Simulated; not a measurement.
The lithium ion Li2+, configuration 2s1 (not the ground configuration).

Calculated with a radial shooting solver on a logarithmic mesh with Libxc functionals: Dirac Kohn-Sham, PW91, spin-unpolarised, spherical densities, point nucleus.

Energy parts (eV):
total: -30.361
kinetic: 30.082
electron-nucleus: -60.706
Hartree: 6.152
exchange-correlation: -5.889

Orbitals (lengths in bohr, moments of r in powers of bohr; <r^-3> diverges for s and p1/2; r(max) is where P^2 peaks; r(90%) holds 90 % of the orbital's charge):
\begin{tabular}{lrrrrr}
orbital & occ. & eigenvalue (eV) & r(max) & <r^-3> & r(90%) \\ \hline
1s1/2 & 0 & -118.5592 & 0.3209 & - & 0.862 \\
2s1/2 & 1 & -25.8962 & 1.735 & - & 3.04 \\
2p1/2 & 0 & -24.7333 & 1.410 & - & 2.76 \\
2p3/2 & 0 & -24.7300 & 1.410 & 0.9989 & 2.76 \\
\end{tabular}

The highest occupied level is 2s1/2 at -25.896 eV. The configuration is held as typed, so some empty levels lie below it. Summed over all electrons, <r^2> = 4.647 bohr^2, which gives a Langevin (diamagnetic) susceptibility term of -3.68 x 10^-6 cm^3/mol. The density falls to 0.001 e/bohr^3 at r = 3.21 bohr.

Run time: the run behind this took 0.05 s (wall time) on one thread (processor not recorded).
